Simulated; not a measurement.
Results of a calculation; reference values are marked as such.
All-electron atom: Sg IV in [Rn] 5f14 6d1 7s2 (not the ground configuration). Code: a radial shooting solver on a logarithmic mesh with Libxc functionals. Model: scalar-relativistic Kohn-Sham, PBE, spin-polarised, spherical densities, finite nucleus; open shells are filled with parallel spins first (spin-orbit coupling, left out, can overturn this in heavy ions); Fermi nuclear charge, rms radius 5.97 fm (estimated from 0.836 A^(1/3) + 0.57 fm).

Radial electron density D(r) = 4 pi r^2 rho(r):

r (bohr)  D(r) (e/bohr)    spin D(r)
0.00105           51.22   -0.0000152
0.001222          59.97   -0.0000178
0.001434          70.29   -0.0000209
0.001683          81.68   -0.0000245
0.001975          93.98   -0.0000286
0.002299          106.2   -0.0000333
0.002698          119.4   -0.0000392
0.003166          132.1   -0.0000466
0.003716          143.6   -0.0000565
0.004326          152.6   -0.0000694
0.005076          159.2   -0.0000889
0.005957          162.2    -0.000117
0.006991          161.1    -0.000159
0.008138          156.6    -0.000213
0.00955           149.5    -0.000287
0.01121           142.4    -0.000372
0.01315           138.4    -0.000444
0.01531           140.4    -0.000446
0.01797           150.9    -0.000267
0.02108           169.3     0.000304
0.02474           191.7      0.00159
0.02881           209.9      0.00388
0.0338            218.1      0.00786
0.03967           211.1       0.0137
0.04655           193.1       0.0211
0.05419           176.7       0.0284
0.0636            173.5       0.0336
0.07463           188.5       0.0328
0.08758           209.4       0.0235
0.102             214.7      0.00862
0.1196            194.2     -0.00512
0.1404            161.0     -0.00493
0.1648            143.0       0.0150
0.1918            150.4       0.0417
0.2251            164.2       0.0535
0.2642            154.5       0.0334
0.31              117.9      0.00311
0.3609            81.65      0.00713
0.4235            63.69       0.0617
0.497             63.08        0.117
0.5832            62.55        0.100
0.679             54.44       0.0194
0.7968            41.81      -0.0366
0.935             30.50       0.0428
1.097             21.78        0.266
1.277             15.09        0.516
1.499             9.458        0.688
1.759             5.574        0.693
2.064             3.302        0.556
2.403             2.068        0.368
2.82              1.204        0.190
3.309            0.5925       0.0742
3.884            0.2259       0.0210
4.521           0.06706      0.00433
5.306           0.01276     0.000466
6.226          0.001543    0.0000140
7.307         0.0001114  -0.00000206

D(r) has 5 maxima, at r = 0.00620, 0.0341, 0.0980, 0.232, 0.538 bohr, and minima at 0.0136, 0.0601, 0.169, 0.455 bohr, inside which lie 1.79, 10.57, 30.35, 62.98 electrons.

Run time: the run behind this needed 0.42 s of wall time on one thread (processor not recorded).
